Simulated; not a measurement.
All-electron atom: Md62+ in [Kr] 4d3. Calculated with a radial shooting solver on a logarithmic mesh with Libxc functionals: Dirac Kohn-Sham, relativistic LDA (MacDonald-Vosko exchange, VWN5 correlation), spin-unpolarised, spherical densities, finite nucleus; open shells fill j = l - 1/2 first; Fermi nuclear charge, rms radius 5.89 fm (estimated from 0.836 A^(1/3) + 0.57 fm).

Normalised radial functions P(r) = r R(r) (large component), r in bohr:

r           4s1/2    4d3/2
0.001013   0.4349   0.0003
0.00144    0.5216   0.0007
0.002064   0.6099   0.0016
0.002935   0.6806   0.0034
0.004207   0.7087   0.0075
0.005981   0.6518   0.0169
0.008573   0.4547   0.0386
0.01219    0.0873   0.0857
0.01747   -0.4380   0.1883
0.02484   -0.9183   0.3842
0.03561   -0.9929   0.7240
0.05063   -0.2947   1.1580
0.07258    0.9650   1.4459
0.1032     1.4526   1.0577
0.1479    -0.0043  -0.3474
0.2103    -2.0374  -1.8979
0.3015    -2.0851  -2.0579
0.4286    -0.7449  -0.9277
0.6144    -0.0778  -0.1428
0.8736    -0.0018  -0.0057

4s1/2: eigenvalue -5092.0 eV, 3 radial nodes at r = 0.0130, 0.0554, 0.148 bohr, <r> = 0.255 bohr, 90 % of the charge inside 0.362 bohr. 4d3/2: eigenvalue -4154.9 eV, 1 radial node at r = 0.138 bohr, <r> = 0.264 bohr, 90 % of the charge inside 0.385 bohr.

The calculation behind this took 0.09 s (wall time) on one thread (processor not recorded).
